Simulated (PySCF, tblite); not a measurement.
Isomers of C4H8FOS (doublet state), one GFN2-xTB conformer each. Single-point energies are computed at B3LYP/pcH-1 (PySCF, gas phase, no added dispersion term), electronic only. GFN2-xTB treats the open shell by occupation alone, and not every SCF solution was tested for stability.

Question: Rank them by B3LYP/pcH-1 energy, lowest first (kcal/mol).
A. `[CH3:1][CH:2][S@@:3](=[O:4])[C@H:5]([CH3:6])[F:7]` (doublet state) with C1–C2–S3–O4 10°, C2–S3–C5–C6 -173°
B. `[CH3:1][C@@H:2]([F:3])[CH:4][S@:5]([CH3:6])=[O:7]` (doublet state) with C1–C2–C4–S5 70°, C2–C4–S5–C6 125°

Answer: A (0.0), B (1.1).

Neighbours under 5.0 kcal/mol apart (C[CH][S@@](=O)[C@H](C)F and C[C@@H](F)[CH][S@](C)=O) can change places with a better method, another conformer or zero-point energy. GFN2-xTB itself gives, in the same order: 0.0, 0.1. Both levels put the same isomer lowest.

Question: What happens when harmonic zero-point energies from GFN2-xTB frequencies are added?

Answer: 
| SMILES | ZPE (kcal/mol) | electronic (kcal/mol) | with ZPE (kcal/mol) |
| --- | --- | --- | --- |
| C[CH][S@@](=O)[C@H](C)F | 70.0 | 0.0 | 0.0 |
| C[C@@H](F)[CH][S@](C)=O | 70.2 | 1.1 | 1.2 |

The zero-point energies span 0.2 kcal/mol. The order is unchanged.

Wall times with 15 atoms in the input: PySCF (2 runs), 61 s to 2.7 min each. They ran on one thread of Arm Neoverse V2 or Intel Xeon at 2.5 GHz. The times give a sense of scale. The hosts were shared with other jobs.
